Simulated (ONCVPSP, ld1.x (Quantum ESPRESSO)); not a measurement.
Hardness and transferability of assorted potentials

Generated with ld1.x 7.5 (TM, RRKJ, ultrasoft, PAW), atompaw 4.2 or ONCVPSP 4.0.1. The cutoff is in Ry: for ld1.x and atompaw files where the sum of valence levels is converged to 10 mRy in a Bessel basis, for ONCV files where the hardest occupied wave has 1 mHa per electron of residual kinetic energy. The error is the largest all-electron minus pseudo excitation energy over each file’s own four to seven test configurations (ionisations up to +4, promotions, holes and added fractions of an electron), all of which were solved. The labels leave out finer settings (local radius, basis sizes, second energies), which also bear on the numbers. Spin-polarised tests are not counted. The rows are a selection from randomly drawn settings: files with unsolved tests, undetermined cutoffs or missed reference levels are left out.

| element | potential | cutoff (Ry) | largest error (meV) | bound ghosts |
| --- | --- | --- | --- | --- |
| Mg | ONCV, LDA (Perdew-Zunger), scalar-relativistic, rc 1.05/0.70/1.05 (spd), local smoothed, core correction no, reference 2s2 2p6 3s1.5, qcut 12.7/24.1/7.8, projectors 2/2/2 | 336 | +28 | none |
| Ge | ONCV, PBEsol, fully relativistic, rc 1.65/2.00/1.10/1.95 (spdf), local smoothed, core correction yes, reference 3d10 4s1 4p3, qcut 3.6/4.4/15.9/6.6, projectors 2/1/2/2 | 186 | -10 | none |
| In | ONCV, PBE, scalar-relativistic, rc 2.30/2.60 (sp), local smoothed, core correction yes, reference 5s2 5p1, qcut 2.6/3, projectors 1/2 | 31 | +15 | none |
| Sb | ONCV, PBE, fully relativistic, rc 1.40/1.60/1.15 (spd), local smoothed, core correction yes, reference 4s2 4p6 4d10 5s2 5p3, qcut 9.5/9.1/15.6, projectors 3/2/1 | 97 | +0.4 | none |
| Ta | TM, LDA (PZ), scalar-relativistic, rc 2.65/3.90/1.95 (spd), local smoothed, core correction yes, reference 5d3 6s2 6p0 | 30 | -170 | none |
| Os | ONCV, PBEsol, scalar-relativistic, rc 1.65/1.60/2.35 (spd), local smoothed, core correction yes, reference 5s2 5p6 5d7 6s1, qcut 8.9/10.5/6, projectors 2/2/2 | 62 | -346 | none |
| Au | ONCV, PBE, fully relativistic, rc 1.88/1.40/1.70 (spd), local smoothed, core correction yes, reference 5s2 5p6 5d10 6s0.75, qcut 8.5/8.4/7.9, projectors 3/1/1 | 60 | -31 | none |
| Rn | ONCV, PBE, scalar-relativistic, rc 1.75/1.75 (sp), local p, core correction yes, reference 6s2 6p6, qcut 3/3.9, projectors 2/0 | 84 | -247 | none |

**Question.** Fill in the row for O: ONCV, LDA (Perdew-Wang 92), scalar-relativistic, rc 0.75/1.15 (sp), local smoothed, core correction no, reference 2s2 2p2, qcut 9.9/11.4, projectors 2/2.

**Answer.** cutoff 94 Ry, largest error +243 meV, bound ghosts: none.

Cost: 9 timed runs behind this took 2.7 to 14 s of wall time each (median 5.2 s), on one thread (processor not recorded).
